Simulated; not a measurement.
C$_{4}$H$_{5}$Si, charge +1, singlet, geometry from GFN2-xTB (a state made from the parent by changing its charge); REVPBE/STO-3G run with an electronic-structure code.

Here is a job for the program.
Input:
```yaml
crystal:
  periodic: [false, false, false]
  atoms:
    - {symbol: C, position_ang: [-0.58722347, -1.34233071, -0.01665540]}
    - {symbol: C, position_ang: [0.72483866, -1.11555901, -0.21402947]}
    - {symbol: Si, position_ang: [1.00410649, 0.74584399, -0.10262398]}
    - {symbol: C, position_ang: [-0.82971314, 1.03765891, 0.22474809]}
    - {symbol: C, position_ang: [-1.43890374, -0.16266385, 0.22373427]}
    - {symbol: H, position_ang: [-1.03131349, -2.32559879, -0.02655408]}
    - {symbol: H, position_ang: [1.44215828, -1.89772711, -0.39860849]}
    - {symbol: H, position_ang: [2.16313959, 1.60676650, -0.22108212]}
    - {symbol: H, position_ang: [-1.34834372, 1.96741197, 0.38902024]}
    - {symbol: H, position_ang: [-2.49712141, -0.29530048, 0.38717522]}
basis:
  gaussian:
    orbitals: STO-3G
hamiltonian:
  xc: revpbe
total_charge: 1
accuracy: high
```

It wrote (shortened):

```
Functional definition: revPBE
719 factors; integrals over basis functions are off by at most 2.6e-9 eV
mean field evaluation 1: about -11950.1494 eV, gradient 3.1e1 eV
mean field evaluation 2: about -11925.0126 eV, gradient 7.0e1 eV
mean field evaluation 4: about -11953.5880 eV, gradient 1.2e1 eV
mean field evaluation 8: about -11953.9639 eV, gradient 3.1e-1 eV
mean field evaluation 16: about -11953.9644 eV, gradient 8.7e-6 eV
mean field evaluation 32: about -11950.6787 eV, gradient 3.0e1 eV
mean field -11953.96438136 eV, -439.3000883267 hartree, gradient 4.8e-8 eV, S^2 0.000000; 3 other end points of the search recorded, 0 dependent functions left out
reference -11953.96438465 eV, -439.3000884480 hartree; 21, 21 occupied and 13, 13 virtual orbitals, 719 factors
Total energy: -11953.96438465 eV, -439.3000884480 hartree
```
